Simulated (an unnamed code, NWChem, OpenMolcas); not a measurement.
## Computed against measured: dipole moment

10 molecules with halogens; the dipole moment in D, computed less measured. Shapes, held fixed at every level: PBE0-D4/def2-TZVP. No vibrational averaging. Dipoles are compared by magnitude; molecules under 1 D, whose direction can flip, are left out. Programs: unnamed code, NWChem 7.3.0, OpenMolcas 26.06. A level may come from different programs for different species; with the same settings they agree closely. Measured values: NIST CCCBDB.

Levels: A = HF/STO-3G; B = r2SCAN-D4/def2-TZVPP; C = B3LYP/6-31G* (Cartesian functions); D = PBE0/def2-SVP; E = B3LYP-D4/def2-TZVPP.

```json
{"molecule": "HF (hydrogen fluoride)", "measured": "1.82", "A": "-0.53", "B": "+0.02", "C": "+0.02", "D": "+0.04", "E": "+0.03"}
{"molecule": "CH2F2 (difluoromethane)", "measured": "1.97", "A": "-0.70", "B": "-0.17", "C": "-0.28", "D": "-0.11", "E": "-0.10"}
{"molecule": "CH3F (fluoromethane)", "measured": "1.85", "A": "-0.70", "B": "-0.12", "C": "-0.16", "D": "-0.04", "E": "-0.05"}
{"molecule": "CHCl2F (SMILES FC(Cl)Cl)", "measured": "1.29", "A": "+0.48", "B": "-0.06", "C": "+0.05", "D": "+0.04", "E": "-0.04"}
{"molecule": "C2F3N (cyanotrifluoromethane)", "measured": "1.33", "A": "+0.08", "B": "+0.16", "C": "+0.15", "D": "-0.05", "E": "+0.07"}
{"molecule": "C2H3F (SMILES C=CF)", "measured": "1.43", "A": "-0.55", "B": "-0.17", "C": "-0.23", "D": "-0.12", "E": "-0.09"}
{"molecule": "C2HF3 (SMILES FC=C(F)F)", "measured": "1.40", "A": "-0.57", "B": "-0.26", "C": "-0.29", "D": "-0.19", "E": "-0.17"}
{"molecule": "C2H4F2 (1,1-difluoroethane)", "measured": "2.27", "A": "-0.77", "B": "-0.13", "C": "-0.34", "D": "-0.13", "E": "-0.07"}
{"molecule": "C2H5Br (bromoethane)", "measured": "2.03", "A": "-0.15", "B": "+0.18", "C": "+0.21", "D": "+0.01", "E": "+0.10"}
{"molecule": "C2H5F (SMILES CCF)", "measured": "1.96", "A": "-0.73", "B": "-0.13", "C": "-0.26", "D": "-0.12", "E": "-0.09"}
```

(1) Sum up the errors.

Answers

(1) 
```csv
level,kind,mean error,mean absolute error,worst case
HF/STO-3G,Hartree–Fock,-0.414,0.526,C2H4F2
r2SCAN-D4/def2-TZVPP,meta-GGA,-0.068,0.140,C2HF3
B3LYP/6-31G* (Cartesian functions),global hybrid,-0.113,0.199,C2H4F2
PBE0/def2-SVP,global hybrid,-0.067,0.085,C2HF3
B3LYP-D4/def2-TZVPP,global hybrid,-0.041,0.081,C2HF3
```

On this set B3LYP-D4/def2-TZVPP has the smallest mean absolute error and HF/STO-3G the largest. HF/STO-3G is too low in 8 of 10; r2SCAN-D4/def2-TZVPP is too low in 7 of 10; PBE0/def2-SVP is too low in 7 of 10; B3LYP-D4/def2-TZVPP is too low in 7 of 10. The tabulated values of C2F3N, C2HF3 are in doubt (older tables, estimates, or at odds with other calculations) and kept here. Over the 8 molecules whose values aren't doubted the mean absolute errors are A 0.576; B 0.123; C 0.194; D 0.076; E 0.071. The smallest two are near a tie. Relativity is left out for Br. The set is small.

Cost (wall time): B3LYP-D4/def2-TZVPP single point in the unnamed code (10 runs, 2 to 8 atoms), 0.25 to 4 s each on 2 threads; r2SCAN-D4/def2-TZVPP single point in the unnamed code (10 runs, 2 to 8 atoms), 0.5 to 5.5 s each on 2 threads; PBE0-D4/def2-TZVP vibrational analysis in the unnamed code (10 runs, 2 to 8 atoms), 1.2 to 87 s each on 2 threads. The times give a sense of scale, and aren't a controlled comparison. Some hosts were shared, and the unnamed code was a development build.
